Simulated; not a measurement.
# Telling isomers of C3H9ClSi apart by their spectra

These gas-phase data were calculated for one isomer of C3H9ClSi at B3LYP-D3(BJ)/def2-SVP (harmonic, unscaled wavenumbers; equilibrium rotational constants with average atomic masses):

| Property | Result |
| --- | --- |
| rotational constants | 3.1, 2.132, 2.132 GHz |
| all wavenumbers above 1500 cm⁻¹ | 3130, 3130, 3130, 3119, 3117, 3117, 3030, 3028, 3028 |

Candidates:

(1) `CC[Si@H](C)Cl`, a singlet
(2) `C[Si](C)(C)Cl`, a singlet

Question: Which candidate do the data belong to?

Answer: Candidate (2). No mode falls between 2000 and 2380 cm⁻¹, where the Si–H stretch of (1) would stand.

The same quantities for all candidates:

|  | rotational constants (GHz) | wavenumbers above 1500 cm⁻¹ | E above the lowest, B3LYP-D3(BJ)/def2-SVP (kcal/mol) |
| --- | --- | --- | --- |
| (1) | 3.202, 2.353, 1.487 | 3133, 3121, 3116, 3104, 3064, 3031, 3028, 3016, 2221 | 12.0 |
| (2) | 3.1, 2.132, 2.132 | 3130, 3130, 3130, 3119, 3117, 3117, 3030, 3028, 3028 | 0.0 |

Each candidate is one conformer. Programs: an electronic-structure code.

Cost: 4 timed runs behind this (inputs of 14 atoms) took 13 s to 3.1 min of wall time each, on 2 threads of Arm Neoverse V2. Launch command: `dft run input.yaml --threads 2 --pin off --max-ram 4350MiB --events-out events.jsonl --progress --plain --runs-dir runs`. The hosts were shared, so the times are rough. The program was a development build.
